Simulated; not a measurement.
A set of 12 reactions (ligand exchange), with CCSD(T)/CBS values in kJ/mol:

```
                                                                  reaction      ΔE
                           `CCOB(Cl)Cl` + `N=C=O` → `O=C=NB(Cl)Cl` + `CCO`    45.2
                            `O[Si](F)(Cl)Cl` + HI → `F[Si](Cl)(Cl)I` + H₂O    32.6
            `O[SiH](O)[Si](F)(Cl)Cl` + H–F → `F[Si](F)(Cl)Cl` + `O[SiH2]O`  -159.0
                          `N[Si](N)(F)Cl` + `C=N` → `C=N[Si](N)(N)F` + HCl    58.1
                                   `CCB(O)BCl` + `OCS` → `SCOBCl` + `CCBO`  -170.9
                         `[SiH3]CSSS` + `OC(F)F` → `FC(F)O[SiH3]` + `CSSS`   -86.3
                        `O[SiH2]O[SiH2]Cl` + H₂S → `O[SiH2]O[SiH2]S` + HCl    40.0
`[InH2][BH][TeH]` + `[SiH3]N[SiH3]` → `[SiH3][N]([SiH3])[InH2]` + `B[TeH]`   -42.5
              `N#C[Si](C#N)(C#N)C#N` + HCl → `N#C[Si](Cl)(C#N)C#N` + `C#N`   -78.1
               `C[SiH](C)Br` + `[NH2][GaH2]` → `C[SiH](C)[NH][GaH2]` + HBr    45.6
                                  `F[SiH]1CC1` + HCl → `Cl[SiH]1CC1` + H–F    28.5
                             `CC[O][SnH3]` + `OCS` → `SC[O][SnH3]` + `CCO`   -20.5
```

Calculated with an electronic-structure code (gas phase, PBE0-D4/def2-TZVP geometries, no zero-point term in ΔE). CBS: MP2 limit from def2 TZ/QZ plus the TZ coupled-cluster correction, frozen cores. This one scheme is used for every species. Functionals use def2-TZVPP. Elements past krypton have def2 core potentials. For Br, Ga, I, In, Sn, Te outer-core shells are correlated without core-valence functions, which leaves a few kJ/mol of doubt a bond. Scalar relativity is left out up to krypton. One conformer a species, not always the lowest.

(1) Give the mean, mean absolute and largest difference (level minus CCSD(T)/CBS, kJ/mol) for: PBE-D4, r2SCAN-D4, B2PLYP, PBE, PBE0, HF/def2-TZVPP, MP2/def2-TZVPP, SCS-MP2/def2-TZVPP, CCSD/def2-TZVPP, CCSD(T)/def2-TZVPP, HF/def2-QZVPP, MP2/def2-QZVPP, MP2/CBS(def2), CCSD/CBS(def2). (An estimate is asked.)

The largest T1 diagnostic in the set is 0.018, for `N=C=O` (customary mark 0.02).

CCSD(T)/CBS is a level of theory with its own doubt, and the functionals carry their triple-zeta basis error, so these figures describe this set and don't rank the functionals.

Results:

(1) Computed: 
| level | mean | mean absolute | largest |
| --- | --- | --- | --- |
| PBE-D4 | 2.6 | 7.6 | 25.9 |
| r2SCAN-D4 | 0.3 | 3.4 | 7.4 |
| B2PLYP | -0.1 | 5.2 | 11.9 |
| PBE | 3.3 | 6.5 | 17.1 |
| PBE0 | 2.5 | 5.0 | 17.5 |
| HF/def2-TZVPP | -0.4 | 14.0 | -32.2 |
| MP2/def2-TZVPP | -2.2 | 2.6 | -9.4 |
| SCS-MP2/def2-TZVPP | -1.5 | 4.9 | -13.1 |
| CCSD/def2-TZVPP | 0.6 | 5.0 | 16.6 |
| CCSD(T)/def2-TZVPP | 0.3 | 3.5 | 12.8 |
| HF/def2-QZVPP | -0.6 | 14.4 | -35.0 |
| MP2/def2-QZVPP | -2.4 | 2.8 | -7.5 |
| MP2/CBS(def2) | -2.5 | 3.6 | -11.1 |
| CCSD/CBS(def2) | 0.4 | 2.2 | -4.3 |

Wall-clock times of runs on species here (2 to 15 atoms): PBE-D4/def2-TZVPP single point (42 runs), 0.2 to 13 s each on 2 to 4 threads, plus one NVIDIA H100 GPU for 3 of the runs; r2SCAN-D4/def2-TZVPP single point (42 runs), 0.45 to 38 s each on 2 to 4 threads, plus one NVIDIA H100 GPU for 3 of the runs; PBE0-D4/def2-TZVP relaxation (42 runs), 0.6 to 92 s each on 2 to 4 threads, plus one NVIDIA H100 GPU for 5 of the runs; PBE0-D4/def2-TZVP vibrational analysis (36 runs), 0.8 s to 5.7 min each on 2 to 4 threads, plus one NVIDIA H100 GPU for 3 of the runs. They ran on various AMD EPYC, Arm Neoverse and Intel Xeon processors (where recorded). Some hosts and some GPUs were shared with other jobs. The program was a development build.
